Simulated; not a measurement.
C2H6ClGa, charge +1, doublet, geometry from GFN2-xTB (such geometries of metal compounds can be far from the true shape) (a state made from the parent by changing its charge; the spin is typed, not shown lowest). Base run: PBE/def2-SV(P) run with an electronic-structure code.

Geometry (Å):
```xyz
10

Ga    -0.1132     0.0447    -0.0825
C     -1.9217    -0.9829    -0.5550
H     -1.8573    -1.2425    -1.6133
H     -2.7432    -0.2965    -0.3440
H     -1.9135    -1.8586     0.0968
C     -0.3759     1.8902    -1.1193
H     -0.6673     1.6433    -2.1414
H      0.5987     2.3778    -1.0550
H     -1.1568     2.4327    -0.5832
Cl     1.4726    -0.5815     1.0731
```
Charge +1, spin multiplicity 2.
Orbitals are unrestricted.
All else is at the program's defaults.
Base energy -2463.53639 Eh.

The base run was repeated with changes; each row names its change, and settings that it needs were set with it.

| change | ΔE vs base (eV) | <S^2> |
|---|---|---|
| base | 0.00 | 0.756 |
| charge = 3; multiplicity = 2; reference = restricted open-shell | 37.96 | 0.750 |
| charge = 1; multiplicity = 6; reference = restricted open-shell | [?] | 8.750 |
| charge = 3; multiplicity = 2 | 37.93 | 0.754 |
| charge = 2; multiplicity = 3 | 16.58 | 2.007 |
| reference = restricted open-shell | 0.03 | 0.750 |
| charge = 1; multiplicity = 6 | 12.19 | 8.757 |
| charge = 1; multiplicity = 4; reference = restricted open-shell | [?] | 3.750 |
| charge = 1; multiplicity = 4 | 6.06 | 3.755 |
| charge = 0; multiplicity = 1 | -8.53 | 0.000 |
| charge = 2; multiplicity = 3; reference = restricted open-shell | [?] | 2.000 |
| charge = 2; multiplicity = 1 | 15.36 | 0.000 |

**Question.** Fill in the missing entries.

**Answer.** 
- charge = 1; multiplicity = 6; reference = restricted open-shell, ΔE vs base (eV): 12.29
- charge = 1; multiplicity = 4; reference = restricted open-shell, ΔE vs base (eV): 6.11
- charge = 2; multiplicity = 3; reference = restricted open-shell, ΔE vs base (eV): 16.63

All states are at the same geometry, so the differences are vertical. Another spin state of an ion may lie lower. Anions depend strongly on diffuse functions, and one that lies above the neutral species isn't bound at this level. A row whose <S^2> is well above S(S+1) is a mixture of spin states.
